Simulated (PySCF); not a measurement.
# Checking a proposed structure

A compound C₆H₄F₂ gives the data below (simulated from a calculation) and was assigned the structure `Fc1ccc(F)cc1`.

¹³C{¹H} NMR (computed): δ 160.7 (C, 2C), 129.7 (CH, 2C), 124.5 (CH, 2C).

¹H NMR (600 MHz, computed): δ 7.50 (m, 2H), 7.36 (m, 2H).

Calculated, not measured (PySCF 2.14.0 with density-fitted response routines): GFN2-xTB geometry, σ from GIAO-PBE0/pcSseg-1. One computed conformer, no relativistic terms, gas phase, one averaged value for each set of equivalent atoms.

References, each an isolated molecule treated in the same way: TMS for ¹H (σref 31.72), ¹³C (σref 186.93).

**Question.** Compare with the shifts computed for the proposed structure, pairing carbons in order of shift.

**Answer.** Mapped SMILES: `[F:1][c:2]1[cH:3][cH:4][c:5]([F:6])[cH:7][cH:8]1`; H(Xn) means a hydrogen on atom n.

```
atom  computed for proposal  given list  difference
  C2                  168.3       160.7        +7.6
  C5                  168.3       160.7        +7.6
  C3                  122.6       129.7        -7.1
  C4                  122.6       129.7        -7.1
  C7                  122.6       124.5        -1.9
  C8                  122.6       124.5        -1.9
```

The rms difference is 6.1 ppm and the largest +7.6 ppm at C2 (aromatic carbon bearing fluorine). The proposal also would give 2 carbon signals, not 3. The proposal doesn't fit.

**Question.** Which isomer fits?

**Answer.** `Fc1ccccc1F`.

Carbon types of the structure: 2 × C, 4 × CH, which accounts for all hydrogens. δC 160.7: aromatic carbon bearing fluorine; an ipso carbon deshielded by its heteroatom. δC 129.7, 124.5: aromatic CH. δH 7.50, 7.36: hydrogen on an aromatic CH; it sits in the deshielding region of the aromatic ring current.

This is the structure that produced the data.

Splittings by ¹⁹F in the carbon and heteronuclear signals aren't shown, as no couplings were computed. Shifts are as computed. Against solution values, carbons near 30 ppm lie about +3 ppm off and those near 130 ppm about +5 ppm. Of 246 compounds with measured shifts, 49 miss one by over three times the rms of a fit or turn the order of signals round; such compounds aren't used in these exercises. Multiplicities follow the n + 1 count of equivalent neighbours, as no J values were calculated; m marks all less simple cases, F and P coupling included.

Of two timed runs behind this (PBE0/pcSseg-1 NMR shielding; inputs of 12 atoms), the shorter needed 16 s of wall time and the longer 17 s, on one thread of Intel Xeon at 2.3 GHz (where recorded). Some hosts were shared, so the times are rough.
